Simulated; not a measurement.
Values are calculated unless marked as measured or tabulated.
Ionisation of neutral actinium, [Rn] 6d1 7s2, to Ac+, [Rn] 7s2, under several functionals. Scalar-relativistic Kohn-Sham, spin-polarised, spherical densities, finite nucleus; open shells are filled with parallel spins first (spin-orbit coupling, left out, can overturn this in heavy ions); a radial shooting solver on a logarithmic mesh with Libxc functionals.

| functional | E(Ac) (hartree) | Exc (hartree) | IE (eV) | -e(HOMO) (eV) | <r> HOMO (bohr) | IE error (eV) |
|---|---|---|---|---|---|---|
| exchange-only LDA | -25669.0848 | -422.2494 | 4.418 | 1.737 | 3.641 | -0.962 |
| exchange-only B88 | -25687.8521 | -440.9406 | 4.489 | 1.811 | 3.642 | -0.891 |
| exchange-only PBE | -25686.0168 | -439.1095 | 4.483 | 1.816 | 3.667 | -0.897 |
| SOGGA | -25684.3592 | -437.5499 | 5.191 | 2.402 | 3.515 | -0.189 |
| TASK exchange with Perdew-Wang LDA correlation | -25692.2557 | -441.7267 | 4.763 | 2.195 | 3.449 | -0.618 |
| revPBE | -25691.9548 | -445.1195 | 5.203 | 2.423 | 3.521 | -0.177 |

NIST Atomic Spectra Database: 5.380 eV (measured). Closest: revPBE. The Delta-SCF values span 0.78 eV, the total energies 23.17 hartree. The highest occupied level is 6d. Open shells are spherical and high-spin; term and fine-structure splittings are not resolved. Spin-orbit splitting is averaged out at the scalar-relativistic level.

Run times: 12 timed runs behind this needed 0.29 to 0.37 s of wall time each (median 0.31 s), on one thread (processor not recorded).
